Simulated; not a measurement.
Species: H2AlFSi, SMILES `F[Si][AlH2]` (charge 0, multiplicity 3).

Q: Give a relaxed geometry from PBE0-D3(BJ)/def2-TZVP.

A: One answer among several that fit: the end point of this relaxation (other conformers can exist; outside a Z-matrix the atoms follow the SMILES, hydrogens last).
Z-matrix (Å, degrees):
```
Al
H 1 1.5811
H 1 1.5826 2 127.38
Si 1 2.4154 2 112.73 3 179.99
F 4 1.6107 1 117.94 2 -179.99
```
